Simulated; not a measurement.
Input:
A basis named .json is the Basis Set Exchange file of that set.

Input:
```yaml
crystal:
  periodic: [false, false, false]
  atoms:
    - {symbol: C, position_ang: [0.01856678, 0.00586762, 0.50929403]}
    - {symbol: Cl, position_ang: [0.82549883, -1.21861678, -0.10606132]}
    - {symbol: Cl, position_ang: [-0.83205181, 1.21654586, -0.07368951]}
basis:
  gaussian:
    orbitals: cc-pwCVTZ.json
total_charge: 1
magnetization: {spin_polarized: true, initial_magnetization: 1}
correlation: {method: ccsd_t, frozen_orbitals: {C: 0, Cl: 1}}
```

Q: Which total energy does the run end on?

A: -957.66409 Eh (CCSD(T,core; 1s of Na to Cl frozen)/cc-pwCVTZ). The basis has 161 functions.
